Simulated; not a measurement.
A made-up structure of CH$_{5}$BOSi, closed shell:

```
9
angstrom
B -0.8256 0.7829 0.7876
Si 0.7167 -0.0657 0.3511
C 0.0518 -0.6215 -1.2003
O 0.5281 -0.1313 -2.1511
H -1.9933 0.2413 0.6931
H -0.6340 1.8092 1.1476
H 2.0799 0.7630 0.2491
H 0.9131 -1.3448 1.3164
H -0.8366 -1.4331 -1.1935
```

It is relaxed with PBE-D4/def2-SVP and then PBE0-D4/def2-TZVP. Atoms count as bonded within 1.22 times the sum of their covalent radii (H–H: 0.88 Å). The end point is not checked to be a true minimum.

(1) Does its bonding change? (A judgement: the text doesn't fix the answer.)

Results:

(1) Computed: No: no bond forms or breaks.

Where it ends: The first stage lowers the energy by 1.49 eV in 15 steps. It ends as CH₅BOSi ([BH2][SiH2][CH][O]):
```
atom    x (Å)    y (Å)    z (Å)
  B1  -0.9127   0.9412   1.0397
 Si2   0.6664  -0.0644   0.3198
  C3   0.1905  -0.7843  -1.4105
  O4   0.7020  -0.4342  -2.4407
  H5  -1.9995   0.4473   0.9672
  H6  -0.8210   2.0171   1.5493
  H7   1.9417   0.6838   0.1961
  H8   0.8515  -1.2516   1.2092
  H9  -0.6190  -1.5550  -1.4302
```

Labels in which every atom is bracketed show which atoms are joined, not bond orders.

For scale, one of the runs: PBE0-D4/def2-TZVP relaxation, 160 basis functions, launched by `dft run in.yaml --threads 2 --pin off --events-out ev --progress --plain --max-ram 4352MiB`. The run took about 98 s on 2 CPU threads of an Arm Neoverse V2 (shared host).
